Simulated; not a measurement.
Reactions of `C[SiH](S)CO`.

Isolated molecules relaxed with PBE0-D4/def2-TZVP; ΔE leaves out vibrations. CCSD(T)/CBS adds triple-zeta CCSD(T) − MP2 to the extrapolated MP2 energy (def2 sets, frozen cores). This one scheme is used for every species. Elements past krypton have def2 core potentials. For Ge, Mg, Sb, Ti outer-core shells are correlated without core-valence functions, which leaves a few kJ/mol of doubt a bond. Scalar relativity is left out up to krypton. Each species was taken in one conformer, which may not be the lowest. Close contacts that the SMILES don't draw, and that count in the energies: Al···S 2.52 Å in `C[SiH](S)[SiH2][AlH2]`.

| reaction | CCSD(T)/CBS(def2) (kJ/mol) |
| --- | --- |
| `C[SiH](S)CO` + `[NH2][Al]([F])[SH]` → `C[S][Al]([NH2])[F]` + `OC[SiH2]S` | ? |
| `C[SiH](S)CO` + `C=C[SiH2][AlH2]` → `C[SiH](S)[SiH2][AlH2]` + `C=CCO` | -48 |
| `C[SiH](S)CO` + `[CH3][Mg][Cl]` → `OC[SiH](S)Cl` + `[CH3][Mg][CH3]` | 124 |
| `C[SiH](S)CO` + `CB(O)F` → `COB(C)F` + `OC[SiH2]S` | ? |
| `C[SiH](S)CO` + `N[SiH](O)F` → `C[SiH](O)S` + `N[SiH](F)CO` | 12 |
| `C[SiH](S)CO` + `C[S][SbH][CH3]` → `CS[SiH](C)S` + `[CH3][SbH][CH2]O` | 4 |
| `C[SiH](S)CO` + `F[Si](F)(S)S` → `C[SiH](F)CO` + `F[Si](S)(S)S` | 10 |
| `C[SiH](S)CO` + `[F][Ge][Cl]` → `OC[SiH](F)S` + `[CH3][Ge][Cl]` | ? |
| `C[SiH](S)CO` + `BCOC#N` → `C[SiH](S)C#N` + `BCOCO` | -97 |
| `C[SiH](S)CO` + `[OH][Ti]([Cl])([Cl])[Cl]` → `OC[SiH](O)S` + `[CH3][Ti]([Cl])([Cl])[Cl]` | 45 |

(1) Fill in the missing values. (An estimate is asked.)

Largest T1 diagnostic: 0.024, for `[OH][Ti]([Cl])([Cl])[Cl]`.

Answers

(1) The program gave: `C[SiH](S)CO` + `[NH2][Al]([F])[SH]` → `C[S][Al]([NH2])[F]` + `OC[SiH2]S`: +70.9 kJ/mol; `C[SiH](S)CO` + `CB(O)F` → `COB(C)F` + `OC[SiH2]S`: +110.2 kJ/mol; `C[SiH](S)CO` + `[F][Ge][Cl]` → `OC[SiH](F)S` + `[CH3][Ge][Cl]`: -8.5 kJ/mol.

Wall times of runs on species here (3 to 14 atoms): PBE0-D4/def2-TZVP relaxation (30 runs), 2.9 s to 2.1 min each; PBE0-D4/def2-TZVP vibrational analysis (20 runs), 18 s to 4.5 min each. They ran on 2 to 4 threads of various AMD EPYC, Arm Neoverse and Intel Xeon processors (where recorded). Some hosts were shared, and the program was a development build.
